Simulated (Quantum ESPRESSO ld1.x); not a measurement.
Values are calculated unless marked as measured or tabulated.
Problem. The aim is the lawrencium ion Lr+ in [Rn] 5f14 7s2. This ld1.x (Quantum ESPRESSO 7.5) run was made with `OMP_NUM_THREADS=1 ld1.x < ld1.in > ld1.out`. Can the result be used? Name any fault.

```
 &input
    zed=103.0,
    iswitch=1,
    rel=0,
    dft='PW',
    config='[Rn] 5f14 7s2 7p4',
    prefix='ld1',
    max_out_wfc=37,
    file_charge='ld1.rho',
 /
```

Output (excerpt):

```
     Program LD1 v.7.5 starts

     Message from routine scf:
     warning: convergence not achieved
     --------------------------- All-electron run ----------------------------

     atomic number is103.00
     dft =PW   lsd =0 sic =0 latt =0  beta=0.20 tr2=1.0E-14
     Exchange-correlation= PW
                           (   1   4   0   0   0   0   0)
     mesh =2031 r(mesh) = 100.01008 a.u. xmin = -7.00 dx = 0.00800
     1 Ry =  13.60569312 eV

     n l     nl                  e(Ry)          e(Ha)          e(eV)
     1 0     1S 1( 2.00)     -9328.1966     -4664.0983   -126916.5800
     2 0     2S 1( 2.00)     -1653.6118      -826.8059    -22498.5354
     2 1     2P 1( 6.00)     -1606.3117      -803.1559    -21854.9844
     3 0     3S 1( 2.00)      -430.5742      -215.2871     -5858.2599
     3 1     3P 1( 6.00)      -406.7593      -203.3796     -5534.2421
     4 0     4S 1( 2.00)      -113.2918       -56.6459     -1541.4129
     4 1     4P 1( 6.00)      -101.8430       -50.9215     -1385.6441
     3 2     3D 1(10.00)      -362.1095      -181.0547     -4926.7506
     5 0     5S 1( 2.00)       -23.4533       -11.7266      -319.0980
     5 1     5P 1( 6.00)       -18.6971        -9.3486      -254.3872
     4 2     4D 1(10.00)       -80.3317       -40.1658     -1092.9681
     6 0     6S 1( 2.00)        -1.8082        -0.9041       -24.6024
     5 2     5D 1(10.00)       -10.1914        -5.0957      -138.6606
     4 3     4F 1(14.00)       -50.1441       -25.0720      -682.2448
     6 1     6P 1( 6.00)        -0.5887        -0.2943        -8.0096
     5 3     5F 1(14.00)        -0.0000        -0.0000        -0.0000
     7 0     7S 1( 2.00)        -0.0000        -0.0000        -0.0000
     7 1     7P 1( 4.00)         0.0257         0.0129         0.3500

     final scf error:  1.2E+01 reached in 201 iterations

     Etot =  -66740.805601 Ry,  -33370.402801 Ha, -908054.919793 eV

     Ekin =   67396.253551 Ry,   33698.126775 Ha,  916972.743450 eV
     Encl = -159054.520395 Ry,  -79527.260198 Ha,-2164046.994322 eV
     Eh   =   25941.311285 Ry,   12970.655643 Ha,  352949.520555 eV
     Exc  =   -1023.850042 Ry,    -511.925021 Ha,  -13930.189476 eV
```

Solution. No (not converged). The line at issue: config='[Rn] 5f14 7s2 7p4'. The string holds 106 electrons for Z = 103, so the species has charge -3 and is not the one meant. The extra electrons are not bound, and the cycle does not converge. The sound input gives -33551.2826 hartree.

Of two timed runs behind this (1 unconverged or failed), the shorter lasted 1.1 s of wall time and the longer 2.1 s, on one thread (processor not recorded).
